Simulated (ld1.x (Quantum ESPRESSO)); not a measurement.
**Pseudopotential generation for Tm (Z = 69): PAW, PBEsol, scalar-relativistic.**

The input file (ld1.x (Quantum ESPRESSO) 7.5):

```
&input
   title='Tm', zed=69., rel=1, dft='PBESOL', iswitch=3,
   config='[Xe] 4f13 5d0 5f-2 6s1 6p0',
   nld=4, rlderiv=3.35, eminld=-6.0, emaxld=5.0, deld=0.02
 /
 &inputp
   pseudotype=3, lpaw=.true., tm=.true., lloc=-1, rcloc=2.70,
   nlcc=.true., new_core_ps=.true.,
   which_augfun='GAUSS', rmatch_augfun=1.30,
   file_pseudopw='Tm.UPF', file_wfcaegen='ae.wfc', file_wfcncgen='nc.wfc', file_beta='beta', file_chi='chi', file_wfcusgen='us.wfc'
 /
7
5S  1  0   2.00   0.00  1.60  1.95  0.0
6S  2  0   1.00   0.00  1.60  1.95  0.0
5P  2  1   6.00   0.00  2.30  3.05  0.0
6P  3  1   0.00   0.00  2.30  3.05  0.0
5D  3  2   0.00   0.00  2.35  3.10  0.0
5D  3  2   0.00   4.25  2.35  3.10  0.0
5F  4  3  -2.00   0.25  2.30  2.90  0.0
 &test
   configts(1)='5s2 5p6 5d0 6s1 6p0'
 /
```

Command:

```bash
ld1.x < Tm.in > Tm.out
```

The program printed (shortened: banner, matrices, multipoles, cross overlaps and the repeated all-electron block are left out):

```
Program LD1 v.7.5

     !!!!!!!!!!!!!!!!!!! WARNING !!!!!!!!!!!!!!!!!!!!!!!
     Message from routine ld1_readin:
     US requires at least two energies per channel 5F
     !!!!!!!!!!!!!!!!!!!!!!!!!!!!!!!!!!!!!!!!!!!!!!!!!!!
     --------------------------- All-electron run ----------------------------

     Tm
     scalar relativistic calculation

     atomic number is 69.00
     dft =PBESOL   lsd =0 sic =0 latt =0  beta=0.20 tr2=1.0E-14
     Exchange-correlation= PBESOL
                           (   1   4  10   8   0   0   0)
     mesh =1269 r(mesh) = 101.07810 a.u. xmin = -7.00 dx = 0.01250
     1 Ry =  13.60569312 eV, c = 137.03599908

     n l     nl                  e(Ry)          e(Ha)          e(eV)
     1 0     1S 1( 2.00)     -4356.6559     -2178.3280    -59275.3237
     2 0     2S 1( 2.00)      -735.4612      -367.7306    -10006.4594
     2 1     2P 1( 6.00)      -649.4579      -324.7289     -8836.3246
     3 0     3S 1( 2.00)      -165.6507       -82.8253     -2253.7919
     3 1     3P 1( 6.00)      -139.6135       -69.8068     -1899.5391
     4 0     4S 1( 2.00)       -33.0019       -16.5010      -449.0142
     4 1     4P 1( 6.00)       -24.4469       -12.2234      -332.6163
     3 2     3D 1(10.00)      -107.4691       -53.7345     -1462.1913
     5 0     5S 1( 2.00)        -4.4223        -2.2111       -60.1679
     5 1     5P 1( 6.00)        -2.4746        -1.2373       -33.6690
     4 2     4D 1(10.00)       -13.0923        -6.5461      -178.1298
     4 3     4F 1(13.00)        -0.7206        -0.3603        -9.8047
     5 2     5D 1( 0.00)        -0.4834        -0.2417        -6.5764
     6 0     6S 1( 1.00)        -0.6727        -0.3363        -9.1520
     6 1     6P 1( 0.00)        -0.4014        -0.2007        -5.4612

     final scf error:  1.9E-15 reached in  32 iterations

     Etot =  -27125.911259 Ry,  -13562.955630 Ha, -369066.824273 eV

     Ekin =   29485.894572 Ry,   14742.947286 Ha,  401176.033009 eV
     Encl =  -66652.092046 Ry,  -33326.046023 Ha, -906847.910380 eV
     Eh   =   10601.698770 Ry,    5300.849385 Ha,  144243.460048 eV
     Exc  =    -561.412556 Ry,    -280.706278 Ha,   -7638.406951 eV

     normalization and overlap integrals

     s(1S/1S) =  1.000000  <r> =   0.0200  <r2> =    0.0005  r(max) =   0.0126
     s(2S/2S) =  1.000000  <r> =   0.0849  <r2> =    0.0085  r(max) =   0.0718
     s(2P/2P) =  1.000000  <r> =   0.0754  <r2> =    0.0069  r(max) =   0.0588
     s(3S/3S) =  1.000000  <r> =   0.2210  <r2> =    0.0558  r(max) =   0.2026
     s(3P/3P) =  1.000000  <r> =   0.2204  <r2> =    0.0563  r(max) =   0.2001
     s(4S/4S) =  1.000000  <r> =   0.4979  <r2> =    0.2800  r(max) =   0.4623
     s(4P/4P) =  1.000000  <r> =   0.5286  <r2> =    0.3181  r(max) =   0.4860
     s(3D/3D) =  1.000000  <r> =   0.1999  <r2> =    0.0469  r(max) =   0.1638
     s(5S/5S) =  1.000000  <r> =   1.2300  <r2> =    1.7059  r(max) =   1.0952
     s(5P/5P) =  1.000000  <r> =   1.4696  <r2> =    2.4647  r(max) =   1.2566
     s(4D/4D) =  1.000000  <r> =   0.5718  <r2> =    0.3799  r(max) =   0.4983
     s(4F/4F) =  1.000000  <r> =   0.8055  <r2> =    0.9009  r(max) =   0.4983
     s(5D/5D) =  1.000000  <r> =   2.7883  <r2> =    9.4953  r(max) =   1.9707
     s(6S/6S) =  1.000000  <r> =   3.5746  <r2> =   14.4082  r(max) =   3.0907
     s(6P/6P) =  1.000000  <r> =   4.6979  <r2> =   24.9138  r(max) =   4.0690

     ------------------------ End of All-electron run ------------------------

     --------------------- Generating PAW atomic setup --------------------

      Generating local potential from pseudized AE potential:
      Matching radius rcloc =   2.7000

      Local pseudo, rcloc= 2.694 Estimated cut-off energy=     3.25 Ry

      Computing core charge for nlcc:

       r > 0.98 : true rho core
      Core charge pseudized with two Bessel functions
      Integrated core pseudo-charge :  25.48
      Wfc-us  5S rcutus= 1.946  Estimated cut-off energy=    14.45 Ry
      Wfc-us  6S rcutus= 1.946  Estimated cut-off energy=    29.05 Ry
      Wfc-us  5P rcutus= 3.052  Estimated cut-off energy=     9.55 Ry
      Wfc-us  6P rcutus= 3.052  Estimated cut-off energy=     7.40 Ry
      Wfc-us  5D rcutus= 3.130  Estimated cut-off energy=    11.71 Ry
      Wfc-us  5D rcutus= 3.130  Estimated cut-off energy=    16.35 Ry
      Wfc-us  5F rcutus= 2.903  Estimated cut-off energy=    16.96 Ry

     Required augmentation: GAUSS   radius:    1.300000
     Message from routine us2paw:
     GAUSS augmentation functions are ususally harder than BESSEL; use BESSEL instead unless you have discontinuity in local potential

     Estimated PAW energy = -615.377160 Ryd

     ------------------- End of pseudopotential generation -------------------

     Computing logarithmic derivative in   3.35235
     Computing logarithmic derivative in   3.35235
     Computing the partial wave expansion
     R is outside the sphere for l=    0 j= 0.00
     R is outside the sphere for l=    0 j= 0.00
     R is outside the sphere for l=    1 j= 0.00
     R is outside the sphere for l=    1 j= 0.00
     R is outside the sphere for l=    2 j= 0.00
     R is outside the sphere for l=    2 j= 0.00
     R is outside the sphere for l=    3 j= 0.00

     ---------------------- Testing the pseudopotential ----------------------

     Tm
     scalar relativistic calculation

     atomic number is 69.00   valence charge is 10.00
     dft = SLA  PW   PSX  PSC   lsd =0 sic =0 latt =0  beta=0.20 tr2=1.0E-14
     mesh =1269 r(mesh) = 101.07810 xmin = -7.00 dx = 0.01250

     n l     nl             e AE (Ry)        e PS (Ry)    De AE-PS (Ry)
     1 0     5S   1( 2.00)       -4.42226       -4.42223       -0.00003
     2 1     5P   1( 6.00)       -2.47462       -2.47458       -0.00004
     3 2     5D   1( 0.00)       -0.48335       -0.48334       -0.00002
     2 0     6S   1( 1.00)       -0.67266       -0.67265       -0.00001
     3 1     6P   1( 0.00)       -0.40139       -0.40138       -0.00001

     eps = 5.1E-15  iter =  7

     Etot =  -27125.911259 Ry,  -13562.955630 Ha, -369066.824273 eV
     Etotps =  -615.377161 Ry,    -307.688580 Ha,   -8372.632803 eV

     Ekin =     152.328075 Ry,      76.164038 Ha,    2072.529044 eV
     Encl =    -252.553203 Ry,    -126.276601 Ha,   -3436.161374 eV
     Ehrt =      46.260656 Ry,      23.130328 Ha,     629.408291 eV
     Ecxc =    -561.412689 Ry,    -280.706345 Ha,   -7638.408763 eV
     (Ecc =     -74.511626 Ry,     -37.255813 Ha,   -1013.782319 eV)

     ---------------------- End of pseudopotential test ----------------------
```

Generation and configuration tests took about 3.4 s on one core of a shared server CPU.
